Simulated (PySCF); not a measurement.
NMR parameters of cis-PdH2(SMe2)2

cis-PdH2(SMe2)2, C4H14PdS2, point group C2.

Bonds: Pd1-S4, Pd1-S13, S4-C5, S4-C6, S13-C14, S13-C15. Pd1 carries H2, H3; C5 carries H7, H8, H9; C6 carries H10, H11, H12; C14 carries H16, H17, H18; C15 carries H19, H20, H21.

GIAO calculations in PySCF 2.14.0 with density-fitted response routines on the PBE0-D3(BJ)/def2-SVP structure: isolated species, scalar relativity only through the core potential, equivalent atoms averaged; basis pcSseg-1 (def2-TZVP on Pd).

(1) Give the isotropic shieldings (ppm) with KT2, PBE0.

(2) And the chemical shifts, against references computed in the same way?

(3) Which part of the shielding of S4/S13 depends on the functional?

Results:

(1) 
```tsv
atoms	environment	KT2	PBE0
S4/S13	sulfur bonded to 2 C, Pd	554	568
C5/C6/C14/C15	carbon bonded to S, 3 H	153.7	156.3
H7/H8/H9/H10/H11/H12/H16/H17/H18/H19/H20/H21	hydrogen on a carbon bonded to S	28.96	29.11
H2/H3	hydrogen on a Pd bonded to 2 S	34.50	35.47
HOMO–LUMO gap (eV)	–	3.73	5.77
```

(2) 
```json
{"atoms": "S4/S13", "nucleus, reference": "$^{33}$S, CS2", "KT2": "-35", "PBE0": "-72"}
{"atoms": "C5/C6/C14/C15", "nucleus, reference": "$^{13}$C, TMS", "KT2": "29.5", "PBE0": "28.1"}
{"atoms": "H7/H8/H9/H10/H11/H12/H16/H17/H18/H19/H20/H21", "nucleus, reference": "$^{1}$H, TMS", "KT2": "2.22", "PBE0": "2.16"}
{"atoms": "H2/H3", "nucleus, reference": "$^{1}$H, TMS", "KT2": "-3.32", "PBE0": "-4.21"}
```

(3) Diamagnetic: KT2 1063, PBE0 1061 ppm; paramagnetic: KT2 -509, PBE0 -493 ppm. The diamagnetic part, set mainly by inner electrons, hardly moves; the paramagnetic part goes with low-lying magnetically allowed excitations and carries the spread.

Pd is described by an effective core potential, so it has no shielding of its own here; spin–orbit effects on the atoms bonded to it, which can be large, are absent, and the values of these neighbours are rough.

Wall time of the runs with 21 atoms in the input: PBE0/pcSseg-1 Pd:def2-TZVP NMR shielding, 1.7 min; KT2/pcSseg-1 Pd:def2-TZVP NMR shielding, 1.7 min. They ran on one thread (processor not recorded). Each time covers all that its run computed.
